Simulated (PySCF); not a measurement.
NMR parameters of Mo(C(NH2)Me)(CO)5

Mo(C(NH2)Me)(CO)5, C7H5MoNO5, point group C1.

Geometry:
```json
{"atom": "Mo1", "x (Å)": "-0.136", "y (Å)": "0.068", "z (Å)": "-1.000"}
{"atom": "C2", "x (Å)": "0.011", "y (Å)": "0.086", "z (Å)": "1.195"}
{"atom": "C3", "x (Å)": "0.887", "y (Å)": "-0.847", "z (Å)": "1.968"}
{"atom": "N4", "x (Å)": "-0.664", "y (Å)": "0.914", "z (Å)": "1.959"}
{"atom": "H5", "x (Å)": "0.592", "y (Å)": "-1.885", "z (Å)": "1.752"}
{"atom": "H6", "x (Å)": "1.925", "y (Å)": "-0.752", "z (Å)": "1.616"}
{"atom": "H7", "x (Å)": "0.864", "y (Å)": "-0.690", "z (Å)": "3.062"}
{"atom": "H8", "x (Å)": "-1.294", "y (Å)": "1.596", "z (Å)": "1.550"}
{"atom": "H9", "x (Å)": "-0.585", "y (Å)": "0.913", "z (Å)": "2.976"}
{"atom": "C10", "x (Å)": "-0.258", "y (Å)": "0.037", "z (Å)": "-3.022"}
{"atom": "O11", "x (Å)": "-0.328", "y (Å)": "0.023", "z (Å)": "-4.168"}
{"atom": "C12", "x (Å)": "1.902", "y (Å)": "0.062", "z (Å)": "-1.095"}
{"atom": "O13", "x (Å)": "3.048", "y (Å)": "0.052", "z (Å)": "-1.128"}
{"atom": "C14", "x (Å)": "-2.170", "y (Å)": "0.070", "z (Å)": "-0.849"}
{"atom": "O15", "x (Å)": "-3.312", "y (Å)": "0.080", "z (Å)": "-0.750"}
{"atom": "C16", "x (Å)": "-0.139", "y (Å)": "2.105", "z (Å)": "-1.027"}
{"atom": "O17", "x (Å)": "-0.148", "y (Å)": "3.252", "z (Å)": "-1.040"}
{"atom": "C18", "x (Å)": "-0.132", "y (Å)": "-1.973", "z (Å)": "-0.968"}
{"atom": "O19", "x (Å)": "-0.126", "y (Å)": "-3.119", "z (Å)": "-0.946"}
```

GIAO calculations in PySCF on the PBE0-D3(BJ)/def2-SVP structure: isolated species, scalar relativity only through the core potential, equivalent atoms averaged; basis pcSseg-1 (def2-TZVP on Mo).

(1) Give the isotropic shieldings (ppm) with PBE0, wB97X-D.

(2) And the chemical shifts, against references computed in the same way?

(3) Which part of the shielding of O11 depends on the functional?

Answers

(1) 
```tsv
atoms	environment	PBE0	wB97X-D
O11	oxygen bonded to C	-109.2	-111.0
O13/O15/O17/O19	oxygen bonded to C	-84.6	-86.7
N4	nitrogen bonded to C, 2 H	65.6	65.1
C2	carbon bonded to C, Mo, N	-112.4	-120.0
C10	carbon bonded to Mo, O	-41.2	-43.6
C12/C14/C16/C18	carbon bonded to Mo, O	-35.4	-37.6
C3	carbon bonded to C, 3 H	139.1	139.2
H8/H9	hydrogen on a nitrogen bonded to C	23.67	23.78
H5/H6/H7	hydrogen on a carbon bonded to C	28.51	28.64
HOMO–LUMO gap (eV)	–	4.63	7.90
```

(2) 
```tsv
atoms	nucleus, reference	PBE0	wB97X-D
O11	17O, H2O	443.8	444.2
O13/O15/O17/O19	17O, H2O	419.2	419.9
N4	15N, NH3	200.1	198.9
C2	13C, TMS	296.8	304.5
C10	13C, TMS	225.6	228.1
C12/C14/C16/C18	13C, TMS	219.8	222.1
C3	13C, TMS	45.3	45.3
H8/H9	1H, TMS	7.60	7.60
H5/H6/H7	1H, TMS	2.76	2.74
```

(3) Diamagnetic: PBE0 400, wB97X-D 401 ppm; paramagnetic: PBE0 -510, wB97X-D -512 ppm. The diamagnetic part, set mainly by inner electrons, hardly moves; the paramagnetic part goes with low-lying magnetically allowed excitations and carries the spread.

Mo is described by an effective core potential, so it has no shielding of its own here; spin–orbit effects on the atoms bonded to it, which can be large, are absent, and the values of these neighbours are rough. The averaged H atoms aren't alike in the static structure (σ from 28 to 30 ppm); the average presumes fast exchange among these sites. Unscaled 17O shifts of doubly bonded oxygen tend to come out too high, by tens of ppm or more. Experimental scales use liquid or dissolved standards, which lie at an offset from isolated NH3 (liquid NH3: subtract about 20 ppm) and H2O (liquid H2O: subtract about 36 ppm). Unscaled 15N shifts of sp2 nitrogen often come out too high even then, by a few to some tens of ppm.

Wall-clock times with 19 atoms in the input: wB97X-D/pcSseg-1 Mo:def2-TZVP NMR shielding, 76 s; PBE0/pcSseg-1 Mo:def2-TZVP NMR shielding, 87 s. They ran on 2 threads of Intel Xeon Platinum 8375C. Each time covers all that its run computed. The hosts were shared, so the times are rough.
